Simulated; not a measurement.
Species: Lr3+. Configuration: [Rn] 5f14. Calculated with a radial shooting solver on a logarithmic mesh with Libxc functionals: scalar-relativistic Kohn-Sham, Slater X-alpha with alpha = 0.681, spin-unpolarised, spherical densities, finite nucleus; Fermi nuclear charge, rms radius 5.95 fm (estimated from 0.836 A^(1/3) + 0.57 fm).

Normalised radial functions P(r) = r R(r), r in bohr:

```
   r/bohr * 5d (the largest magnitude, 1.36, reaches the edge; | marks zero)
 0.001572                             *
 0.002096                             *
 0.002819                             *
 0.003759                             *
 0.005054                             *
 0.006741                             *
 0.008991                             *
  0.01209                             |*
  0.01612                             |*
  0.02168                             | *
  0.02891                             |   *
  0.03887                             |      *
  0.05184                             |         *
   0.0697                             |           *
  0.09297                             |         *
    0.124                             |  *
   0.1667                    *        |
   0.2223             *               |
   0.2989                   *         |
   0.3987                             |       *
   0.5361                             |                        *
    0.715                             |                          *
   0.9613                             |                *
    1.282                             |      *
     1.71                             | *
    2.299                             *
    3.066                             *
    4.123                             *
```

5d: eigenvalue -182.75 eV, 2 radial nodes at r = 0.134, 0.356 bohr, <r> = 0.702 bohr, 90 % of the charge inside 1.02 bohr.

Time and hardware: the run behind this took 0.17 s on one thread (processor not recorded).
